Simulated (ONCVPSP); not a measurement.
Building the ONCV potential for Al (Z = 13) (LDA (Perdew-Wang 92), non-relativistic).

Input for ONCVPSP 4.0.1:

```
# ATOM AND REFERENCE CONFIGURATION
# atsym  z   nc   nv     iexc    psfile
  Al 13.00    3    2  -001012      upf
#
#   n    l    f
    1    0    2.00
    2    0    2.00
    2    1    6.00
    3    0    2.00
    3    1    1.00
#
# PSEUDOPOTENTIAL AND OPTIMIZATION
# lmax
    2
#
#   l,   rc,      ep,       ncon, nbas, qcut
    0    1.45    0.00    4    7    5.10
    1    2.50    0.00    4    7    3.30
    2    2.45    0.43    3    6    3.90
#
# LOCAL POTENTIAL
# lloc, lpopt,  rc(5),   dvloc0
    4    5    1.20    1.00
#
# VANDERBILT-KLEINMAN-BYLANDER PROJECTORs
# l, nproj, debl
    0    2    1.90
    1    2    3.30
    2    2    0.70
#
# MODEL CORE CHARGE
# icmod, fcfact, rcfact
    3    5.50    1.70
#
# LOG DERIVATIVE ANALYSIS
# epsh1, epsh2, depsh
   -2.00    5.00    0.02
#
# OUTPUT GRID
# rlmax, drl
    6.00    0.01
#
# TEST CONFIGURATIONS
# ncnf
    4
# nvcnf
#   n    l    f
    2
    3    0    2.00
    3    1    0.00
#
    2
    3    0    1.00
    3    1    0.00
#
    2
    3    0    2.00
    3    1    0.50
#
    2
    3    0    0.00
    3    1    3.00
#
```

Command:

```bash
oncvpspnr.x < Al.dat > Al.out
```

Output (shortened: citation, most of the input echo, consistency checks and plot data are left out):

```
ONCVPSP  (Optimized Norm-Conservinng Vanderbilt PSeudopotential)
scalar-relativistic version 4.0.1

#   n    l    f        energy (Ha)
    1    0    2.00    -5.5155798E+01
    2    0    2.00    -3.9345419E+00
    2    1    6.00    -2.5637421E+00
    3    0    2.00    -2.8688927E-01
    3    1    1.00    -1.0258739E-01

Reference configufation results
  iterations    24
  all-electron total energy (Ha)   -2.41311032D+02

Begin loop to  construct optimized pseudo wave functions
and semi-local pseudopoentials for all angular momenta

   Wellstate for l =  0  n =  4
     eigenvalue =   1.6131
     asymptotic potential =   2.1131
     half-point radius =  2.7610

Calculating optimized projector #   1

 for l=   0

    Fraction of norm inside rc  0.109788
    Optimizing pswf for qcut=   5.10 a_B^-1,  ecut=  12.99 Ha

optimize: ERROR ps0norm > uunorm, code will stop
```

oncvpspnr.x prints “scalar-relativistic version” in its banner although the run is non-relativistic.

The run stopped because the continuity conditions at rc already need more norm inside rc than the all-electron wave has, so norm conservation cannot be met.

The run took about 0.28 s on one core of a shared server CPU.
